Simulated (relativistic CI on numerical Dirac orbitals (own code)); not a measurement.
**Hyperfine structure of Th65+, mass number 229**

Method of calculation: Dirac-Coulomb-Breit CI, separate exchange-only KLI orbitals for each configuration, a model potential for QED, unscaled Slater integrals (own radial code, finite nucleus).

CI space (outside the closed core [Ne]): 3s2 3p6 3d7, 3s2 3p5 3d8, 3s2 3p4 3d9, 3s 3p6 3d8, 3p6 3d9, 3s 3p5 3d9, 3s2 3p6 3d6 4s, 3s2 3p6 3d6 4p, 3s2 3p4 3d8 4s, 3s2 3p6 3d6 4d, 3s2 3p4 3d8 4p, 3s2 3p5 3d7 4s, 3s2 3p6 3d6 4f, 3s2 3p5 3d7 4p, 3s2 3p6 3d5 4s2, 3s 3p6 3d7 4s. Levels of other configurations are missing.

Nuclear spin I = 5/2, μ = 0.46 μN, Q = 3.11 b (tables of Stone and Pyykkö). The electronic factors are computed for point nuclear moments, without core polarisation or the Bohr-Weisskopf and QED corrections.

```csv
Level,E (cm⁻¹),A (MHz),B (MHz)
3s2 3p6 3d7 4F_9/2,0,14820,31400
3s2 3p6 3d7 2D_5/2,221715,14860,32800
3s2 3p6 3d7 4F_7/2,1383172,16880,135000
3s2 3p6 3d7 4P_5/2,1517183,5397,-387000
3s2 3p6 3d7 2P_1/2,1524170,-8706,
3s2 3p6 3d7 2H_11/2,1530458,21320,-867000
3s2 3p6 3d7 2F_7/2,1616551,22740,-153000
3s2 3p6 3d7 2F_5/2,1655911,23340,103000
```

Levels with J = 0, under 50 % of one LS term, or S terms without an open s electron are left out. Small factors come from cancelling terms and can be off by tens of per cent or more.

At this charge energies of transitions that change n are usually good to better than 1 %, and those within a shell (Δn = 0) to a few per cent.

**Question.** Give the hyperfine levels of 3s2 3p6 3d7 4F_9/2 relative to its centre of gravity.

**Answer.** With K = F(F + 1) − I(I + 1) − J(J + 1), E = AK/2 + B[¾K(K + 1) − I(I + 1)J(J + 1)]/[2I(2I − 1)J(2J − 1)]: F = 2: -189300, F = 3: -154300, F = 4: -103900, F = 5: -35090, F = 6: 56170, F = 7: 174600 MHz.

LS names give the leading component of a level, which can be under half, so a name can repeat, a term be missing and a line seem to break the LS rules.

The run behind this took 2.5 s of wall time on one thread (processor not recorded).
